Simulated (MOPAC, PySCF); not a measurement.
C9H9BS, SMILES `CB1C=CC=C1c1cccs1` (C–C–C–S torsion 5°), neutral singlet in the gas phase. 

Cartesian coordinates (Å):
SMILES: CB1C=CC=C1c1cccs1
```xyz
20

C     -1.8352    -1.5508     0.5941
B     -1.5970    -0.0297     0.3517
C     -2.6572     1.1319     0.3768
C     -1.9904     2.2545     0.0341
C     -0.5407     2.0139    -0.1967
C     -0.2055     0.7119    -0.0162
C      1.1120     0.1415    -0.1529
C      1.5271    -1.1518     0.1162
C      2.9091    -1.3651    -0.1180
C      3.5454    -0.2368    -0.5676
S      2.4659     1.0891    -0.7071
H     -1.3713    -2.1664    -0.1941
H     -2.8938    -1.8281     0.6923
H     -1.3222    -1.8356     1.5324
H     -3.7284     1.1031     0.5829
H     -2.4260     3.2537    -0.0751
H      0.1462     2.8210    -0.4718
H      0.8492    -1.9218     0.4810
H      3.4167    -2.3176     0.0393
H      4.5962    -0.1170    -0.8279
```
Charge 0, multiplicity 1.

All levels are single points at this geometry (PBE0-D3(BJ)/def2-SVP); Pople sets use spherical d functions. Orbital energies aren't observables, and empty levels follow the basis.

```
level                            HOMO (eV)  LUMO (eV)  gap (eV)  dipole (D)  vertical IE, Delta-SCF (eV)
-------------------------------  ---------  ---------  --------  ----------  ---------------------------
PBE-D3(BJ)/def2-TZVP in PySCF        -4.84      -3.55      1.29        0.62                         7.16
ωB97X-D3(BJ)/def2-TZVP in PySCF      -7.78      -0.68      7.09        0.45                         7.41
B3LYP/3-21G in PySCF                 -5.30      -2.63      2.68        0.72                            –
B3LYP/6-311+G** in PySCF             -5.53      -2.93      2.61        0.50                            –
B3LYP/6-31G* in PySCF                -5.18      -2.54      2.65        0.60                         6.96
B3LYP/LANL2DZ in PySCF               -5.46      -2.78      2.68        0.73                            –
BP86/6-31G* in PySCF                 -4.61      -3.32      1.30        0.73                            –
PBE/6-31G* in PySCF                  -4.53      -3.23      1.29        0.73                         6.93
SVWN5/6-31G* in PySCF                -4.69      -3.44      1.25        0.78                         7.14
HF/6-31G* in PySCF                   -7.21       1.13      8.34        0.53                            –
HF/STO-3G in PySCF                   -5.30       4.01      9.31        0.23                            –
PM6 in MOPAC                         -8.51      -0.99      7.52        0.67                            –
PM7 in MOPAC                         -8.59      -1.46      7.13        0.40                            –
```
